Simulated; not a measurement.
Computed with an electronic-structure code on PBE0-D4/def2-TZVP structures; ΔE is electronic, products minus reactants. CCSD(T)/CBS is the MP2 limit (def2-TZVPP, def2-QZVPP) plus CCSD(T) − MP2 in def2-TZVPP, frozen cores. This one scheme is used for every species. Functionals use def2-TZVPP. Each species was taken in one conformer, which may not be the lowest.

`F[SiH2][SiH](F)S` + CH₄ → `C[SiH](F)[SiH2]F` + H₂S  (formal exchange of groups at the Si–S bond)

**Question.** Is it downhill or uphill in electronic energy at CCSD(T)/CBS, and by how much? (Best estimate.)

**Answer.** The program gave: Uphill: ΔE = +69.1 kJ/mol.

**Question.** What do these levels give: r2SCANh-D4, ωB97M-V, B2PLYP, BLYP, r2SCAN0, MP2/def2-TZVPP? (Estimate.)

**Answer.** Computed: r2SCANh-D4 73.6, ωB97M-V 68.7, B2PLYP 69.5, BLYP 68.9, r2SCAN0 72.2, MP2/def2-TZVPP 71.3 kJ/mol.

Largest T1 diagnostic among the species: 0.012.

Leaving LDA and LC-ωPBE aside and taking each functional with its dispersion term where it has one, the values, not all of them listed here, spread over 7.9 kJ/mol, from CAM-B3LYP-D4 to revPBE-D4. At CCSD(T), def2-SVP lies −4.6 kJ/mol from the extrapolated value and def2-TZVPP −2.7 kJ/mol. The D4 term adds +3.4 kJ/mol with B3LYP and +1.7 kJ/mol with PBE0; it sums over pairs of atoms, weighted by their polarisabilities, and B3LYP, whose exchange is more repulsive, gets the larger term.

B3LYP here is the variant with VWN-RPA as its local correlation; programs differ in this.

Wall times of runs on species here (3 to 11 atoms): revPBE-D4/def2-TZVPP single point (4 runs), 0.15 to 2 s each; B3LYP-D4/def2-TZVPP single point (4 runs), 0.25 to 5.5 s each; wB97M-V/def2-TZVPP single point (4 runs), 0.7 to 12 s each; CCSD(T)/def2-TZVPP single point (4 runs), 0.3 s to 2.7 min each. They ran on 2 to 4 threads of Arm Neoverse V1 (where recorded). Some hosts were shared, and the program was a development build.
